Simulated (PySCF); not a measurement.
Lowest singlet excitation (eV) of eight compounds of closed-shell metals: TDA-PBE beside TDA-PBE0, computed with PySCF for isolated molecules in the bases named; differences from unrounded values. The eight are the first of their class met in an unordered collection, after screening for sound electronic states; none was chosen by its value. Each molecule has one DFT geometry for both levels.

| molecule | basis | TDA-PBE0 | TDA-PBE | difference |
|---|---|---|---|---|
| Al(Cl)(Me)(SMe) (C2H6AlClS), SMILES C[S][Al]([CH3])[Cl] | def2-SVPD | 5.51 | 4.88 | -0.63 |
| Al(Cl)(SeH)2 (AlClH2Se2), SMILES [Cl][Al]([SeH])[SeH] | def2-SVPD | 4.91 | 4.41 | -0.50 |
| Al(AsH2)(Me)2 (C2H8AlAs), SMILES [Al]([CH3])([AsH2])[CH3] | def2-SVPD | 4.69 | ? | ? |
| Ga(Br)2(NH2) (Br2GaH2N), SMILES [Br][Ga]([Br])[NH2] | def2-SVPD | 5.23 | 4.47 | -0.77 |
| Al(Br)(vinyl)(NH2) (C2H5AlBrN), SMILES C=[CH][Al]([NH2])[Br] | def2-SVPD | 5.57 | ? | ? |
| Al(H)(OMe)2 (C2H7AlO2), SMILES [O](C)[AlH][O]C | def2-SVPD | 6.48 | 5.58 | -0.90 |
| Ga(Cl)(Me)(NH2) (CH5ClGaN), SMILES [CH3][Ga]([NH2])[Cl] | def2-SVPD | 5.89 | ? | ? |
| Ga2(mu-Cl)2(H)4 (Cl₂Ga₂H₄), SMILES [Cl][GaH2].[Cl][GaH2] (of the two monomers; the molecule is their bridged dimer), neutral, multiplicity 1 | def2-SVPD | 6.14 | 5.37 | -0.77 |

Problem. Complete the blanks. (Estimate from the structure and the level; the computed values follow.)

Solution. 
- Al(AsH2)(Me)2 (C2H8AlAs), SMILES [Al]([CH3])([AsH2])[CH3], TDA-PBE: 4.30
- Al(AsH2)(Me)2 (C2H8AlAs), SMILES [Al]([CH3])([AsH2])[CH3], difference: -0.39
- Ga(Cl)(Me)(NH2) (CH5ClGaN), SMILES [CH3][Ga]([NH2])[Cl], TDA-PBE: 5.17
- Ga(Cl)(Me)(NH2) (CH5ClGaN), SMILES [CH3][Ga]([NH2])[Cl], difference: -0.72
- Al(Br)(vinyl)(NH2) (C2H5AlBrN), SMILES C=[CH][Al]([NH2])[Br], TDA-PBE: 4.47
- Al(Br)(vinyl)(NH2) (C2H5AlBrN), SMILES C=[CH][Al]([NH2])[Br], difference: -1.09

TDA-PBE lies below TDA-PBE0 in 8 and above it in 0 of the eight; the mean signed difference is -0.72 and the largest -1.09 eV.
